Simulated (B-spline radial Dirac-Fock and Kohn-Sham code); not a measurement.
Model: the Dirac equation of a negative muon with reduced mass in the field of a spherical finite nucleus, with the Uehling potential to all orders; nuclear polarisation, deformation, hyperfine structure, self-energy, higher-order vacuum polarisation, relativistic recoil and electron screening are left out. Program: a radial finite-basis atomic code. The nuclear charge is a Gaussian distribution.

Question: A muonic atom of atomic mass 290.19 u emits these computed lines: 2p3/2 → 1s1/2 8193 keV, 3d5/2 → 2p3/2 4225 keV, 4f7/2 → 3d5/2 1814 keV, 5g9/2 → 4f7/2 842.0 keV. Which element is it, and what rms charge radius was used?

Answer: Flerovium (Z = 114, nuclide ²⁹⁰Fl); the high transitions hardly feel the nucleus and fix Z. The 2p → 1s line lies 29240 keV below the value for a point nucleus without QED, which for this nuclear model gives a radius near 6.10 fm (6.1036 fm was used).
